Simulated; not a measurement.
All-electron atom: the fermium ion Fm+ in [Rn] 5f12 7s1.

Method: scalar-relativistic Kohn-Sham, HCTH/407, spin-polarised, spherical densities, point nucleus; open shells are filled with parallel spins first (spin-orbit coupling, left out, can overturn this in heavy ions); computed with a radial shooting solver on a logarithmic mesh with Libxc functionals.

Energy parts (hartree):
total: -34750.4182
kinetic: 42698.7952
electron-nucleus: -89644.3030
Hartree: 12763.5340
exchange-correlation: -568.4444

Orbitals (lengths in bohr, moments of r in powers of bohr; r(90%) holds 90 % of the orbital's charge):
orbital  occ.  eigenvalue (hartree)  r(90%)
1s up       1             -5253.752  0.0224
1s down     1             -5253.751  0.0224
2s up       1             -1015.967  0.0788
2s down     1             -1015.966  0.0788
2p up       3             -814.6976  0.0789
2p down     3             -814.6968  0.0789
3s up       1             -263.4343   0.191
3s down     1             -263.4227   0.191
3p up       3             -208.6846   0.204
3p down     3             -208.6723   0.204
3d up       5             -167.6934   0.193
3d down     5             -167.6834   0.193
4s up       1             -70.45298   0.398
4s down     1             -70.44499   0.398
4p up       3             -52.64711   0.439
4p down     3             -52.64010   0.439
4d up       5             -37.02302   0.464
4d down     5             -37.01515   0.464
4f up       7             -21.20868   0.466
4f down     7             -21.19700   0.466
5s up       1             -16.38929   0.797
5s down     1             -16.35412   0.796
5p up       3             -10.68365   0.913
5p down     3             -10.63917   0.912
5d up       5              -5.33247    1.08
5d down     5              -5.28065    1.08
5f up       7              -0.48264    1.77
5f down     5              -0.43244    1.81
6s up       1              -2.50141    1.77
6s down     1              -2.45454    1.78
6p up       3              -1.19431    2.32
6p down     3              -1.15999    2.34
7s up       1              -0.35941    4.99

The highest occupied level is 7s up at -9.780 eV. Spin moment in Bohr magnetons: 3. The density falls to 0.001 e/bohr^3 at r = 4.34 bohr. Summed over all electrons, <r^2> = 66.15 bohr^2, which gives a Langevin (diamagnetic) susceptibility term of -52.4 x 10^-6 cm^3/mol. For comparison, the ionisation energy in NIST's Atomic Spectra Database is 12.4 eV (semi-empirical). In exact Kohn-Sham theory the highest level is minus the ionisation energy, but local and semilocal functionals leave it too shallow, through self-interaction and a potential that decays too fast; potentials with the right tail come closer.

Empty levels of this run are not shown, since the potential may be unsettled where no density lies.

The run behind this took 0.78 s on one thread (processor not recorded).
